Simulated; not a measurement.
The numbers below are computed, except where a source is named.
The cerium ion Ce3+, 55 electrons, occupied as [Xe] 4f1. Level of theory: Dirac Kohn-Sham, PBE, spin-unpolarised, spherical densities, point nucleus; open shells are shared between the two j in proportion to 2j + 1 (a radial shooting solver on a logarithmic mesh with Libxc functionals).

Unscreened Slater integrals over Kohn-Sham orbitals (eV). Large and small components are both included. Empty in this configuration: 5d3/2.

\begin{tabular}{lr}
integral & value \\ \hline
F0(4f7/2,4f7/2) & 23.739 \\
F2(4f7/2,4f7/2) & 11.075 \\
F4(4f7/2,4f7/2) & 6.9047 \\
F6(4f7/2,4f7/2) & 4.9546 \\
F0(4f7/2,4f5/2) & 23.840 \\
F2(4f7/2,4f5/2) & 11.125 \\
F4(4f7/2,4f5/2) & 6.9361 \\
G2(4f7/2,4f5/2) & 11.109 \\
G4(4f7/2,4f5/2) & 6.9268 \\
G6(4f7/2,4f5/2) & 4.9708 \\
F0(4f7/2,5p3/2) & 16.471 \\
F2(4f7/2,5p3/2) & 6.2040 \\
G2(4f7/2,5p3/2) & 3.5868 \\
G4(4f7/2,5p3/2) & 2.7253 \\
F0(4f7/2,5p1/2) & 17.017 \\
G4(4f7/2,5p1/2) & 2.9843 \\
F0(4f7/2,5d3/2) & 13.060 \\
F2(4f7/2,5d3/2) & 3.9402 \\
G3(4f7/2,5d3/2) & 1.7393 \\
G5(4f7/2,5d3/2) & 1.3143 \\
F0(4f5/2,4f5/2) & 23.942 \\
F2(4f5/2,4f5/2) & 11.175 \\
F4(4f5/2,4f5/2) & 6.9683 \\
F0(4f5/2,5p3/2) & 16.503 \\
F2(4f5/2,5p3/2) & 6.1799 \\
G2(4f5/2,5p3/2) & 3.5419 \\
G4(4f5/2,5p3/2) & 2.6964 \\
F0(4f5/2,5p1/2) & 17.052 \\
G2(4f5/2,5p1/2) & 3.9189 \\
F0(4f5/2,5d3/2) & 13.077 \\
F2(4f5/2,5d3/2) & 3.9144 \\
G1(4f5/2,5d3/2) & 2.1753 \\
G3(4f5/2,5d3/2) & 1.7136 \\
F0(5p3/2,5p3/2) & 14.081 \\
F2(5p3/2,5p3/2) & 7.6424 \\
F0(5p3/2,5p1/2) & 14.369 \\
G2(5p3/2,5p1/2) & 7.7476 \\
F0(5p3/2,5d3/2) & 11.878 \\
F2(5p3/2,5d3/2) & 5.9595 \\
G1(5p3/2,5d3/2) & 7.1059 \\
G3(5p3/2,5d3/2) & 4.4283 \\
F0(5p1/2,5p1/2) & 14.682 \\
F0(5p1/2,5d3/2) & 12.029 \\
G1(5p1/2,5d3/2) & 6.7901 \\
F0(5d3/2,5d3/2) & 10.547 \\
F2(5d3/2,5d3/2) & 5.6090 \\
\end{tabular}

Run time: the run behind this needed 0.17 s (wall time) on one thread (processor not recorded).
